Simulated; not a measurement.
`C[N](C)[Cd][Cl]` + HBr → `[Cl][Cd][Br]` + `CNC` at 400 K and 1 bar (ligand exchange at a Cd–N bond).

Gas-phase electronic energies from the program, PBE0-D4/def2-TZVP geometries. CBS: MP2 limit from def2 TZ/QZ plus the TZ coupled-cluster correction, frozen cores. def2 core potentials past Kr. For Br, Cd outer-core shells are correlated without core-valence functions, which leaves a few kJ/mol of doubt a bond. Scalar relativity is left out up to krypton. One conformer a species, not always the lowest.

| species | CCSD(T)/CBS energy (Eh) | H − E (kJ/mol) | S (J/(mol·K)) |
| --- | --- | --- | --- |
| `C[N](C)[Cd][Cl]` | -761.93209 | 249.6 | 405.9 |
| HBr | -2573.91920 | 27.6 | 207.2 |
| `[Cl][Cd][Br]` | -3200.91128 | 25.7 | 321.3 |
| `CNC` | -135.00321 | 264.6 | 293.2 |

H − E and S are ideal-gas, rigid-rotor, harmonic terms from PBE0-D4/def2-TZVP, for one conformer and one mirror image of each species. 1 Eh = 2625.50 kJ/mol, R = 8.31446 J/(mol·K).

Q: By hand: ΔE, ΔH, ΔS and ΔG.

A: ΔE = (-3200.91128) + (-135.00321) − (-761.93209) − (-2573.91920) = -0.06320 Eh = -165.9 kJ/mol. Δ(H − E) = 25.7 + 264.6 − 249.6 − 27.6 = 13.1, so ΔH = -152.8 kJ/mol. ΔS = 321.3 + 293.2 − 405.9 − 207.2 = 1.4 J/(mol·K). ΔG = -152.8 − 400 × (1.4)/1000 = -153.4 kJ/mol.

Q: By hand: the equilibrium constant, and the temperature at which ΔG would vanish if ΔH and ΔS stayed fixed.

A: log₁₀ K = −ΔG/(RT ln 10) = 20.0. ΔH and −TΔS have one sign here, so there is no such temperature. One of them is within its doubt of zero, so this could turn.

The number of gas molecules stays the same, so ΔS is small and ΔH decides. A doubt of 5 kJ/mol in ΔE shifts log₁₀ K by 0.7 here. Other conformers and mirror images would add mixing entropy, several J/(mol·K) or more a flexible species. These are equilibria of isolated gas molecules and say nothing of rates. Largest T1 diagnostic: 0.014 (customary marks: 0.02 for closed shells, 0.045 for open ones).

Wall times of runs on species here (2 to 11 atoms): PBE0-D4/def2-TZVP relaxation (4 runs), 2.5 to 22 s each; PBE0-D4/def2-TZVP vibrational analysis (4 runs), 3.5 s to 2.6 min each. They ran on 2 to 4 threads of AMD EPYC 7R13 or Arm Neoverse V2 (where recorded). Some hosts were shared, so the times are rough. The program was a development build.
